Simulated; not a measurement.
Br10+, 25 electrons, occupied as [Ne] 3s1 3p6 3d8 (not the ground configuration). Method: scalar-relativistic Kohn-Sham, r2SCAN, spin-polarised, spherical densities, finite nucleus; open shells are filled with parallel spins first; meta-GGA in the generalised Kohn-Sham scheme; Fermi nuclear charge, rms radius 4.1629 fm; computed with a radial shooting solver on a logarithmic mesh with Libxc functionals.

Normalised radial functions P(r) = r R(r), r in bohr:

r	3p up	3d up	3d down
0.002842	0.0048	0.0000	0.0000
0.003585	0.0073	0.0000	0.0000
0.004485	0.0110	0.0001	0.0001
0.00561	0.0165	0.0001	0.0001
0.007075	0.0252	0.0003	0.0003
0.008852	0.0376	0.0005	0.0005
0.01116	0.0566	0.0010	0.0010
0.01397	0.0834	0.0019	0.0019
0.01761	0.1230	0.0037	0.0036
0.02204	0.1764	0.0068	0.0067
0.02757	0.2482	0.0124	0.0123
0.03477	0.3446	0.0228	0.0227
0.04349	0.4583	0.0404	0.0403
0.05485	0.5901	0.0714	0.0712
0.06862	0.7134	0.1208	0.1205
0.08585	0.8021	0.1980	0.1974
0.1083	0.8105	0.3174	0.3165
0.1355	0.6862	0.4783	0.4768
0.1708	0.3807	0.6917	0.6892
0.2137	-0.0801	0.9273	0.9232
0.2674	-0.6338	1.1581	1.1518
0.3372	-1.1599	1.3372	1.3279
0.4218	-1.4596	1.3942	1.3840
0.532	-1.4499	1.2924	1.2869
0.6656	-1.1644	1.0527	1.0553
0.8394	-0.7362	0.7230	0.7334
1.05	-0.3659	0.4147	0.4277
1.314	-0.1344	0.1877	0.1979
1.657	-0.0322	0.0603	0.0653

3p up: eigenvalue -399.69 eV, 1 radial node at r = 0.206 bohr, <r> = 0.535 bohr, 90 % of the charge inside 0.807 bohr. 3d up: eigenvalue -289.55 eV, 0 radial nodes, <r> = 0.523 bohr, 90 % of the charge inside 0.832 bohr. 3d down: eigenvalue -281.87 eV, 0 radial nodes, <r> = 0.528 bohr, 90 % of the charge inside 0.842 bohr.

Time and hardware: the calculation behind this took 0.2 s of wall time on one thread (processor not recorded).
